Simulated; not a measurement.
Effect of the nuclear size on the thorium ion Th+, [Rn] 6d1 7s2. Method: Dirac Kohn-Sham, BLYP, spin-unpolarised, spherical densities, finite nucleus; open shells are shared between the two j in proportion to 2j + 1; Fermi nuclear charge, rms radius 5.7848 fm; computed with a radial shooting solver on a logarithmic mesh with Libxc functionals. The rms radius is varied about that value; shifts are against it.

rms radius (fm)  total energy shift (eV)  density at nucleus (e/bohr^3)  1s1/2 shift (meV)  2s1/2 shift (meV)  6s1/2 shift (meV)  6p1/2 shift (meV)  7s1/2 shift (meV)  6d5/2 shift (meV)  7p1/2 (empty) shift (meV)
5.0212                             -74.6                      5.632e+06             -29100              -4790              -13.0               1.36              -1.53               1.32                      0.517
5.5765                             -20.8                      5.323e+06              -8120              -1340              -3.62              0.379             -0.426              0.368                      0.144
5.7848                                 0                      5.219e+06              0.000              0.000              0.000              0.000              0.000              0.000                      0.000
6.022                               24.2                      5.107e+06               9410               1550               4.20             -0.439              0.494             -0.426                     -0.167
7.1327                               143                       4.66e+06              55700               9180               24.9              -2.59               2.92              -2.52                     -0.990

Slopes of the eigenvalues against <r^2> in GHz/fm^2, as finite differences over the two radii next to the reference (eigenvalue slopes, not the field-shift constants of lines): 1s1/2 820000, 2s1/2 135000, 6s1/2 366, 6p1/2 -38.3, 7s1/2 43.1, 6d5/2 -37.1, 7p1/2 (empty) -14.6.

Cost: 5 timed runs behind this needed 0.15 to 0.16 s of wall time each (median 0.15 s), on one thread (processor not recorded).
